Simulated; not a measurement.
Ce LV, configuration [He] 2s2. Calculated with a radial shooting solver on a logarithmic mesh with Libxc functionals: scalar-relativistic Kohn-Sham, PBEsol, spin-unpolarised, spherical densities, finite nucleus; Fermi nuclear charge, rms radius 4.8771 fm.

Unscreened Slater integrals over Kohn-Sham orbitals (cm^-1). Empty in this configuration: 2p.

F0(2s,2s): 1987500
F0(2s,1s): 2797700
G0(2s,1s): 291300
F0(2s,2p): 2111100
G1(2s,2p): 1183200
F0(1s,1s): 8473500
F0(1s,2p): 3119700
G1(1s,2p): 628100
F0(2p,2p): 2310800
F2(2p,2p): 1105400

The calculation behind this took 0.05 s of wall time on one thread (processor not recorded).
